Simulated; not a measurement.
HO, charge -1, singlet, at a GFN2-xTB geometry (a state made from the parent by changing its charge) (a gas-phase anion, which may not be bound at this level); MP2/3-21G.

Input for the program:
Input:
```yaml
crystal:
  periodic: [false, false, false]
  atoms:
    - {symbol: O, position_ang: [-0.00000000, -0.00000000, -0.10875415]}
    - {symbol: H, position_ang: [0.00000000, 0.00000000, 0.87003317]}
basis:
  gaussian:
    orbitals: 3-21G.json
total_charge: -1
magnetization: {spin_polarized: false}
correlation: {method: mp2}
```
The basis file holds 3-21G in the JSON format of the Basis Set Exchange.

What the program printed (banner, timings and long lists left out):

```
Functional definition: HF
104 factors; integrals over basis functions are off by at most 6.7e-4 eV
mean field evaluation 1: about -2036.7407 eV, gradient 1.2e1 eV
mean field evaluation 2: about -2036.7400 eV, gradient 1.2e1 eV
mean field evaluation 4: about -2037.2344 eV, gradient 9.8e-1 eV
mean field evaluation 8: about -2037.2369 eV, gradient 1.3e-3 eV
mean field -2037.23691423 eV, -74.8670757092 hartree, gradient 2.4e-6 eV, S^2 0.000000; 0 other end points of the search recorded, 0 dependent functions left out
1 core orbitals not correlated
reference -2037.23691423 eV, -74.8670757092 hartree; 4, 4 occupied and 6, 6 virtual orbitals, 104 factors
second order -2.95956043 eV of doubles, -0.00000000 eV of singles
Total energy: -2040.19647466 eV, -74.9758375490 hartree
```
